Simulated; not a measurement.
Reactions of `[CH3][Ga]([OH])[GeH3]`.

Gas-phase electronic energies from the program, PBE0-D4/def2-TZVP geometries. CCSD(T)/CBS adds triple-zeta CCSD(T) − MP2 to the extrapolated MP2 energy (def2 sets, frozen cores). This one scheme is used for every species. DFT in def2-TZVPP. No spin–orbit coupling; open shells (•) take unrestricted orbitals. def2 core potentials past Kr. For Ga, Ge, Zr outer-core shells are correlated without core-valence functions, which leaves a few kJ/mol of doubt a bond. Scalar relativity is left out up to krypton. Each species was taken in one conformer, which may not be the lowest.

```tsv
reaction	CCSD(T)/CBS(def2) (kJ/mol)
`[CH3][Ga]([OH])[GeH3]` + `O[BH][AlH2]` → `[AlH2][BH][GeH3]` + `[CH3][Ga]([OH])[OH]`	?
`[CH3][Ga]([OH])[GeH3]` + `[CH3][Al]1[CH]=[CH]1` → `[GeH3][Al]1[CH]=[CH]1` + `[CH3][Ga]([CH3])[OH]`	?
`[CH3][Ga]([OH])[GeH3]` + NH₃ → `[CH3][Ga]([NH2])[OH]` + GeH₄	-5
`[CH3][Ga]([OH])[GeH3]` + `[NH2][Zr]([F])([F])[F]` → `C[NH][Zr]([F])([F])[F]` + `[OH][GaH][GeH3]`	78
`[CH3][Ga]([OH])[GeH3]` + CH₄ → `[CH3][Ga]([CH3])[OH]` + GeH₄	50
`[CH3][Ga]([OH])[GeH3]` + `NN([SiH3])[SiH3]` → `[CH3][Ga]([NH2])[OH]` + `[SiH3][N]([SiH3])[GeH3]`	-206
`[CH3][Ga]([OH])[GeH3]` + `CC(=N)CCl` → `[CH3][Ga]([OH])[CH2]Cl` + `C[C](=N)[GeH3]`	50
`[CH3][Ga]([OH])[GeH3]` + H₂ → `[OH][GaH][GeH3]` + CH₄	?
`[CH3][Ga]([OH])[GeH3]` → `[CH3][Ga][OH]`• + `[GeH3]`•	312
`[CH3][Ga]([OH])[GeH3]` → `[CH2]` (triplet) + `[OH][GaH][GeH3]`	476
```

(1) Fill in the missing values. (An estimate is asked.)

Largest T1 diagnostic: 0.017, for `[NH2][Zr]([F])([F])[F]`.

## Answers

(1) Computed: `[CH3][Ga]([OH])[GeH3]` + `O[BH][AlH2]` → `[AlH2][BH][GeH3]` + `[CH3][Ga]([OH])[OH]`: +98.4 kJ/mol; `[CH3][Ga]([OH])[GeH3]` + `[CH3][Al]1[CH]=[CH]1` → `[GeH3][Al]1[CH]=[CH]1` + `[CH3][Ga]([CH3])[OH]`: +7.5 kJ/mol; `[CH3][Ga]([OH])[GeH3]` + H₂ → `[OH][GaH][GeH3]` + CH₄: -26.7 kJ/mol.

Wall times of runs on species here (2 to 13 atoms): PBE0-D4/def2-TZVPP single point (23 runs), 0.05 to 6.5 s each on 2 to 4 threads; PBE0-D4/def2-TZVP relaxation (23 runs), 0.15 s to 3.9 min each on 2 to 4 threads; CCSD(T)/def2-TZVPP single point (23 runs), 0.1 s to 12 min each on 2 to 4 threads, plus one NVIDIA H100 GPU for one of the runs; PBE0-D4/def2-TZVP vibrational analysis (20 runs), 0.15 s to 4 min each on 2 to 4 threads. They ran on various AMD EPYC, Arm Neoverse and Intel Xeon processors (where recorded). Some hosts and some GPUs were shared, and the program was a development build.
